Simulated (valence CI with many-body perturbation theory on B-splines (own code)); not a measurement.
Values are calculated unless marked as measured or tabulated.
# Energy levels of Fl LXXXIV

Method: valence CI with perturbative core correlation (CI+MBPT): three valence electrons over a frozen Dirac-Fock core [Ar] 3d10, a basis of 11 s, 11 p, 10 d, 8 f, 5 g, 2 h functions for each j, with the one-electron correlation potential Σ1 (screened to all orders), the two-electron term Σ2, the three-electron term Σ3, Breit, model QED; selected single and double excitations, second order for the rest, scaled by the run's own slope (own B-spline code, finite nucleus).

No measured spectrum was set against this ion. As an estimate, large intervals hold to a few tenths of a per cent, small ones and those within an open d or f shell to about a per cent. The list stops below the first excitations out of the core. The start configuration was taken from a lighter ion of the sequence.

Levels 1 to 45 of 101, with energies above the lowest level, (4s^2 4p1/2) J=1/2. "Leading %" is the weight of the configuration and term that name the level; weights of strongly mixed levels are sums over their largest components and can fall short. In the jj column 3d3/2^4 stands for four electrons in 3d with j = 3/2.

```csv
No.,Configuration,Term,J,E (eV),Leading %,g,Leading jj
1,4s2 4p,2P°,1/2,0.0,100,0.642,4s^2 4p1/2 (100 %)
2,4s 4p2,4P,1/2,215.7,47,2.013,4s 4p1/2^2 (100 %)
3,4s2 4p,2P°,3/2,1073.9,100,1.318,4s^2 4p3/2 (100 %)
4,4s 4p2,4P,3/2,1262.0,87,1.605,4s 4p1/2 4p3/2 (100 %)
5,4s 4p2,2D,5/2,1278.7,65,1.320,4s 4p1/2 4p3/2 (100 %)
6,4s 4p2,2D,3/2,1298.5,54,1.019,4s 4p1/2 4p3/2 (96 %)
7,4s 4p2,2P,1/2,1301.7,68,1.307,4s 4p1/2 4p3/2 (100 %)
8,4s2 4d,2D,3/2,1390.8,95,0.793,4s^2 4d3/2 (95 %)
9,4p3,2P°,3/2,1513.5,47,1.303,4p1/2^2 4p3/2 (94 %)
10,4s 4p 4d,4F°,3/2,1562.7,75,0.515,4s 4p1/2 4d3/2 (98 %)
11,4s2 4d,2D,5/2,1576.2,99,1.187,4s^2 4d5/2 (99 %)
12,4s 4p 4d,2F°,5/2,1579.3,37,1.003,4s 4p1/2 4d3/2 (100 %)
13,4s 4p 4d,4D°,1/2,1603.1,52,0.425,4s 4p1/2 4d3/2 (100 %)
14,4s 4p 4d,2P°,3/2,1608.3,33,1.223,4s 4p1/2 4d3/2 (96 %)
15,4s 4p 4d,4P°,5/2,1765.9,38,1.347,4s 4p1/2 4d5/2 (100 %)
16,4s 4p 4d,2F°,7/2,1779.8,42,1.224,4s 4p1/2 4d5/2 (99 %)
17,4s 4p 4d,2F°,5/2,1790.1,50,1.033,4s 4p1/2 4d5/2 (99 %)
18,4s 4p 4d,2P°,3/2,1792.6,40,1.121,4s 4p1/2 4d5/2 (99 %)
19,4p2 4d,2D,3/2,1808.8,43,0.780,4p1/2^2 4d3/2 (99 %)
20,4s2 4f,2F°,5/2,1890.0,99,0.844,4s^2 4f5/2 (99 %)
21,4s2 4f,2F°,7/2,1951.8,99,1.131,4s^2 4f7/2 (99 %)
22,4p2 4d,2D,5/2,2010.0,36,1.183,4p1/2^2 4d5/2 (97 %)
23,4s 4p 4f,4G,5/2,2076.8,67,0.692,4s 4p1/2 4f5/2 (99 %)
24,4s 4p 4f,2G,7/2,2091.4,37,0.984,4s 4p1/2 4f5/2 (99 %)
25,4s 4p 4f,2D,5/2,2100.2,31,1.057,4s 4p1/2 4f5/2 (99 %)
26,4s 4p 4f,4F,3/2,2100.8,46,0.650,4s 4p1/2 4f5/2 (100 %)
27,4s 4p 4f,4D,7/2,2142.3,39,1.219,4s 4p1/2 4f7/2 (100 %)
28,4s 4p 4f,2G,9/2,2157.0,42,1.173,4s 4p1/2 4f7/2 (100 %)
29,4s 4p 4f,2G,7/2,2161.5,43,1.047,4s 4p1/2 4f7/2 (99 %)
30,4s 4p 4f,2D,5/2,2164.4,42,1.067,4s 4p1/2 4f7/2 (97 %)
31,4p2 4f,2F°,5/2,2320.1,42,0.842,4p1/2^2 4f5/2 (100 %)
32,4s 4p2,4P,5/2,2344.7,65,1.445,4s 4p3/2^2 (100 %)
33,4s 4p2,2S,1/2,2374.8,67,1.962,4s 4p3/2^2 (100 %)
34,4s 4p2,2P,3/2,2379.8,57,1.187,4s 4p3/2^2 (100 %)
35,4p2 4f,2F°,7/2,2386.0,38,1.130,4p1/2^2 4f7/2 (100 %)
36,4p3,4S°,3/2,2578.0,54,1.447,4p1/2 4p3/2^2 (98 %)
37,4p3,2D°,5/2,2580.5,92,1.179,4p1/2 4p3/2^2 (92 %)
38,4p3,2P°,1/2,2595.5,95,0.650,4p1/2 4p3/2^2 (95 %)
39,4s 4p 4d,4D°,3/2,2652.8,45,1.257,4s 4p3/2 4d3/2 (100 %)
40,4s 4p 4d,4P°,1/2,2653.5,82,2.179,4s 4p3/2 4d3/2 (100 %)
41,4s 4p 4d,4D°,5/2,2654.3,42,1.211,4s 4p3/2 4d3/2 (96 %)
42,4s 4p 4d,2F°,7/2,2661.5,46,1.198,4s 4p3/2 4d3/2 (99 %)
43,4s 4p 4d,2D°,3/2,2683.4,58,0.982,4s 4p3/2 4d3/2 (98 %)
44,4s 4p 4d,2F°,5/2,2689.4,63,0.953,4s 4p3/2 4d3/2 (97 %)
45,4s 4p 4d,2P°,1/2,2692.9,69,0.580,4s 4p3/2 4d3/2 (96 %)
```

The ionisation energy to 4s2 1S_0 of the next ion comes out as 8203 eV. All 101 levels together are meant to be complete up to 3344.2 eV.

Cost: a run of the calculation behind this took 86 s on one thread of Arm Neoverse V1. The host was shared, so the time is rough.
